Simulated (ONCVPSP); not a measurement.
**How hard is this Ac ONCV potential?**

ONCVPSP 4.0.1 input, shortened (lines: element, Z, core and valence counts, functional; n l f; lmax; l rc ep ncon nbas qcut; lloc lpopt rc5 dvloc0; l nproj debl; icmod fcfact rcfact), PBEsol, scalar-relativistic:

```
  Ac 89.00   12    5  -116133      upf
    1    0    2.00
    2    0    2.00
    2    1    6.00
    3    0    2.00
    3    1    6.00
    3    2   10.00
    4    0    2.00
    4    1    6.00
    4    2   10.00
    4    3   14.00
    5    0    2.00
    5    1    6.00
    5    2   10.00
    6    0    2.00
    6    1    6.00
    6    2    1.00
    7    0    2.00
    3
    0    2.45    0.00    4    8    4.40
    1    1.90    0.00    4    9    4.80
    2    1.85    0.00    4    9    7.10
    3    2.45    0.15    4    9    4.60
    4    1    1.65    2.00
    0    2    3.50
    1    1    3.60
    2    2    2.90
    3    2    3.10
    3    5.75    1.55
```

In the f channel the program set the typed energies aside and used 0.000, 3.100 Ha.

Question: For each optimised wave give the share of its norm inside rc, the residual kinetic energy above qcut (Ha) and the cutoffs (Ha) for errors of 10, 1, 0.1 and 0.01 mHa per electron.

Answer:

| wave | norm inside rc | residual KE | 10 mHa | 1 mHa | 0.1 mHa | 0.01 mHa |
| --- | --- | --- | --- | --- | --- | --- |
| 6s | 0.939 | 4.6e-05 | 5.6 | 7.6 | 9.4 | 25.2 |
| 7s | 0.068 | 4.2e-05 | 4.5 | 7.2 | 9.1 | 15.1 |
| 6p | 0.496 | 5.8e-04 | 7.9 | 11.0 | 32.0 | 72.3 |
| 5d | 0.985 | 4.0e-04 | 20.5 | 23.8 | 59.5 | 94.3 |
| 6d | 0.082 | 2.9e-04 | 18.4 | 23.0 | 33.9 | 101.6 |
| f projector 1 | 0.707 | 2.0e-02 | 14.2 | 53.9 | 75.9 | not reached |
| f projector 2 | 0.197 | 3.1e-01 | 56.9 | 72.7 | 89.1 | 127.3 |

The occupied waves need 24 Ha and 60 Ha for 1 and 0.1 mHa. The cutoffs count occupied waves only; projector 2 of the f channel, the hardest unoccupied one, needs 73 Ha at the loose tolerance. Note: no bound ghost flagged; GHOST(+) flagged for s at 73.2 eV. 1 of 4 tests not solved or not reliable.

The ONCVPSP run behind this needed 4.7 s (wall time) on one thread (processor not recorded).
